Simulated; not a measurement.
Species: neutral dubnium. Configuration: [Rn] 5f14 6d3 7s2. Method: scalar-relativistic Kohn-Sham, BLYP, spin-polarised, spherical densities, finite nucleus; open shells are filled with parallel spins first (spin-orbit coupling, left out, can overturn this in heavy ions); Fermi nuclear charge, rms radius 5.96 fm (estimated from 0.836 A^(1/3) + 0.57 fm); computed with a radial shooting solver on a logarithmic mesh with Libxc functionals.

Unscreened Slater integrals over Kohn-Sham orbitals (hartree). They are taken over the spin-up orbitals. Empty in this configuration: 7p.

integral       value
F0(6d,6d)    0.36230
F2(6d,6d)    0.18273
F4(6d,6d)    0.11849
F0(6d,7s)    0.31736
G2(6d,7s)    0.12913
F0(6d,5f)    0.47210
F2(6d,5f)    0.12417
F4(6d,5f)   0.059906
G1(6d,5f)   0.052400
G3(6d,5f)   0.041720
G5(6d,5f)   0.032110
F0(6d,6p)    0.44483
F2(6d,6p)    0.19465
G1(6d,6p)    0.20468
G3(6d,6p)    0.12692
F0(6d,7p)    0.21573
F2(6d,7p)   0.074657
G1(6d,7p)   0.054515
G3(6d,7p)   0.037023
F0(7s,7s)    0.29215
F0(7s,5f)    0.37500
G3(7s,5f)   0.016065
F0(7s,6p)    0.36035
G1(7s,6p)   0.038391
F0(7s,7p)    0.20939
G1(7s,7p)   0.095429
F0(5f,5f)     1.0069
F2(5f,5f)    0.50349
F4(5f,5f)    0.33115
F6(5f,5f)    0.24421
F0(5f,6p)    0.73812
F2(5f,6p)    0.30554
G2(5f,6p)    0.17420
G4(5f,6p)    0.13216
F0(5f,7p)    0.23202
F2(5f,7p)   0.023903
G2(5f,7p)  0.0054035
G4(5f,7p)  0.0047679
F0(6p,6p)    0.63458
F2(6p,6p)    0.34632
F0(6p,7p)    0.22752
F2(6p,7p)   0.040352
G0(6p,7p)  0.0061151
G2(6p,7p)  0.0083004
F0(7p,7p)    0.17387
F2(7p,7p)   0.090340

Derived for the open shells (J is the average intra-shell exchange parameter used in DFT+U). 6d: Racah B = F2/49 - 5 F4/441 = 0.002386 hartree, C = 35 F4/441 = 0.009404 hartree, C/B = 3.94, F4/F2 = 0.648, J = (F2 + F4)/14 = 0.02152 hartree.

Timing: the run behind this needed 0.53 s (wall time) on one thread of Arm Neoverse N1. The host was shared, so the time is rough.
